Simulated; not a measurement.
A further run on ZrCp(SMe)3 (C8H14S3Zr).

```yaml
crystal:
  periodic: [false, false, false]
  atoms:
    - {symbol: Zr, position_ang: [0.020179, -0.102524, -0.645199]}
    - {symbol: C, position_ang: [-0.363955, 1.089031, 1.551529]}
    - {symbol: C, position_ang: [0.988094, 0.636473, 1.549645]}
    - {symbol: C, position_ang: [0.972989, -0.793426, 1.576192]}
    - {symbol: C, position_ang: [-0.385740, -1.221732, 1.589758]}
    - {symbol: C, position_ang: [-1.212413, -0.058351, 1.565439]}
    - {symbol: H, position_ang: [-0.693539, 2.135491, 1.528715]}
    - {symbol: H, position_ang: [1.882534, 1.270347, 1.546952]}
    - {symbol: H, position_ang: [1.859576, -1.441012, 1.576552]}
    - {symbol: H, position_ang: [-0.740218, -2.259270, 1.608226]}
    - {symbol: H, position_ang: [-2.309305, -0.051598, 1.563484]}
    - {symbol: S, position_ang: [2.060882, 0.597053, -1.799064]}
    - {symbol: C, position_ang: [2.581444, 2.229759, -1.131078]}
    - {symbol: H, position_ang: [3.119023, 2.765947, -1.938104]}
    - {symbol: H, position_ang: [3.274478, 2.094082, -0.276208]}
    - {symbol: H, position_ang: [1.712852, 2.842608, -0.819725]}
    - {symbol: S, position_ang: [-1.588469, 1.412266, -1.698190]}
    - {symbol: C, position_ang: [-3.153416, 1.579104, -0.753599]}
    - {symbol: H, position_ang: [-3.640586, 0.595551, -0.612317]}
    - {symbol: H, position_ang: [-3.831838, 2.229762, -1.337979]}
    - {symbol: H, position_ang: [-2.974605, 2.051779, 0.232182]}
    - {symbol: S, position_ang: [-0.389342, -2.265959, -1.711352]}
    - {symbol: C, position_ang: [0.556881, -3.617882, -0.904884]}
    - {symbol: H, position_ang: [1.428017, -3.868108, -1.540816]}
    - {symbol: H, position_ang: [-0.094586, -4.509448, -0.822566]}
    - {symbol: H, position_ang: [0.921056, -3.339941, 0.102395]}
basis:
  gaussian: {orbitals: def2-mTZVPP}
hamiltonian: {xc: {name: HF}}
correlation: {active_space: {window: {electrons: 2, orbitals: 1}}}
```

```sh
$ dft run in.yaml --threads 2 --pin off --events-out ev --progress --plain --max-ram 22528MiB --backend cuda --devices 0, --max-vram 18GiB
```

It prints (some lines left out):

```
Functional definition: HF
3193 factors; integrals over basis functions are off by at most 1.3e-3 eV
mean field evaluation 1: about -42183.1726 eV, gradient 4.8e1 eV
mean field evaluation 2: about -42183.1897 eV, gradient 4.8e1 eV
mean field evaluation 4: about -42189.8674 eV, gradient 8.8e0 eV
mean field evaluation 8: about -42190.1220 eV, gradient 2.3e-1 eV
mean field -42190.12233743 eV, -1550.4583984084 hartree, gradient 5.7e-6 eV, S^2 0.000000; 0 other end points of the search recorded, 0 dependent functions left out
reference -42190.12233743 eV, -1550.4583984084 hartree; 61, 61 occupied and 275, 275 virtual orbitals, 3193 factors
state -42190.12233743 eV, -1550.4583984084 hartree
Total energy: -42190.12233743 eV, -1550.4583984084 hartree
```

Hardware: 2 threads of AMD EPYC 7R13 on a shared host and a share (18 GiB) of an NVIDIA H100 80GB HBM3. Wall time 3.9 s, peak host memory 1.8 GiB.

In the def2 sets Zr takes a core potential; there is no spin–orbit coupling.
